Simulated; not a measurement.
Species: C₂H₁₀Si₂, charge 0, multiplicity 1. 
Structure (B3LYP-D3(BJ)/def2-TZVP minimum search):
SMILES: [SiH3]CC[SiH3]
```xyz
14

Si     2.1730    -0.4399    -0.6001
C      0.3460     0.0043    -0.6891
C     -0.3460    -0.0043     0.6891
Si    -2.1730     0.4399     0.6001
H      2.8857     0.5271     0.2714
H      2.7985    -0.4196    -1.9456
H      2.3350    -1.7960    -0.0196
H      0.2507     0.9895    -1.1562
H     -0.1491    -0.6974    -1.3675
H     -0.2507    -0.9895     1.1562
H      0.1491     0.6974     1.3675
H     -2.3350     1.7960     0.0196
H     -2.7985     0.4196     1.9456
H     -2.8857    -0.5271    -0.2714
```
Charge 0, spin multiplicity 1.

Basis-set convergence of Hartree-Fock and MP2 correlation energies (hartree) with the program. Correlated levels leave the core frozen unless marked. No spin-orbit coupling. No relativistic terms.

```json
[
 {"basis": "aug-cc-pV(D+d)Z", "functions": "200", "E(HF)": "-659.43355", "E(corr, MP2)": "-0.52454"},
 {"basis": "aug-cc-pV(T+d)Z", "functions": "432", "E(HF)": "-659.47933", "E(corr, MP2)": "-0.62671"},
 {"basis": "aug-cc-pV(Q+d)Z", "functions": "798", "E(HF)": "-659.49069", "E(corr, MP2)": "-0.66087"}
]
```

Extrapolating the two largest sets (X = 3 and 4) as X^-3: E(corr) = (64·(-0.66087) - 27·(-0.62671))/37 = -0.6858 Eh, an estimate of the basis-set limit. The largest set recovers 96.4 % of it, the smallest 76.5 %.
